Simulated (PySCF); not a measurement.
# Structure elucidation problem

Molecular formula: C$_{5}$H$_{9}$BO$_{2}$. Simulated spectra:

1H NMR (500 MHz, computed): δ 5.53 (q, J = 2.4 Hz, 1H), 3.50 (br s, 2H), 1.51 (d of quint of d, J = 11.7, 7.1, 2.9 Hz, 1H), 1.25 (d, J = 7.1 Hz, 3H), 1.24 (td, J = 11.7, 2.2 Hz, 1H), 0.62 (ddd, J = 11.7, 7.0, 2.2 Hz, 1H).

13C{1H} NMR (computed): δ 170.9 (C), 114.5 (CH), 19.6 (CH3), 15.0 (CH), 11.7 (CH2).

Calculated, not measured (PySCF): coordinates at the PBE0-D3(BJ)/def2-SVP level, GIAO B3LYP/pcSseg-1 shieldings, J couplings at B3LYP/pcJ-1 (spin–dipole term only in couplings to heteroatoms). In vacuum, non-relativistic Hamiltonian, one computed conformer, fast rotation and ring inversion assumed for equivalent nuclei.

δ = σ(ref) − σ, references computed at the same level: TMS for 1H (σ = 31.38 ppm), 13C (σ = 179.24 ppm).

Question: Which candidate is it?
A. C#CB(O)OCCC
B. C=C=CB(OC)OC
C. C[C@@H]1C/C1=C/B(O)O
D. C=C(C)C(=C)B(O)O
E. CCC1=CC=[O+][BH2-]O1
F. C=CC/C=C/B(O)O

Answer: C. 

- 5 carbon signals for 5 carbons: no two carbons are equivalent.
- Carbon types of the structure: 1 × C, 2 × CH, 1 × CH2, 1 × CH3, leaving 2 H on heteroatoms.
- δC 170.9: fully substituted alkene carbon.
- δC 114.5: alkene CH; as expected for a trigonal carbon in a double bond.
- δC 19.6: methyl carbon; saturated and bonded to C and H only.
- δH 5.53: hydrogen on an alkene CH; attached to an sp2 carbon and in the plane of the double bond.
- δH 1.51, 1.24, 0.62: hydrogen on a three-membered-ring carbon; cyclopropane-type protons are shielded by the ring.
- The protons at 1.51 and 1.24 share a coupling of 11.7 Hz (vicinal).
- The protons at 0.62 and 1.24 share a coupling of 11.7 Hz (geminal).
- The protons at 1.25 and 1.51 share a coupling of 7.1 Hz (vicinal).
- The protons at 1.51 and 0.62 share a coupling of 7.0 Hz (vicinal).

The others: C=C=CB(OC)OC would give 4 carbon signals, not 5; C#CB(O)OCCC would give 4 signals for carbon-bound and other non-exchanging H, not 5; C=C(C)C(=C)B(O)O has carbons computed at 156.8, 150.5, 129.8, 127.3, 22.6, with a different DEPT pattern; CCC1=CC=[O+][BH2-]O1 has carbons computed at 202.2, 183.7, 105.7, 33.9, 8.3; C=CC/C=C/B(O)O would give 6 signals for carbon-bound and other non-exchanging H, not 5.

OH and NH positions are those of a molecule without intermolecular hydrogen bonds; in solution they move with solvent, concentration and temperature, and exchange usually removes their couplings. A carbon bonded to boron is broadened by the quadrupolar boron nucleus and is often missing from a measured spectrum. Multiplet labels drop couplings under 1 Hz and merge nearly equal ones. Unscaled 3J(H,H) at this level run about 10 % above measured values. Shifts are as computed. Against solution values, carbons near 30 ppm lie about +2 ppm off and those near 130 ppm about +6 ppm. Of 1313 compounds with measured shifts, 239 miss one by over three times the rms of a fit or turn the order of signals round; such compounds aren't used in these exercises.

Wall time of the runs with 17 atoms in the input: B3LYP/pcSseg-1 NMR shielding (6 runs), 18 to 43 s each; B3LYP/pcJ-1 indirect spin-spin coupling, 2.6 min. They ran on one thread of various Arm Neoverse processors. This isn't a like-for-like benchmark. The hosts were shared with other jobs, which can slow a run.
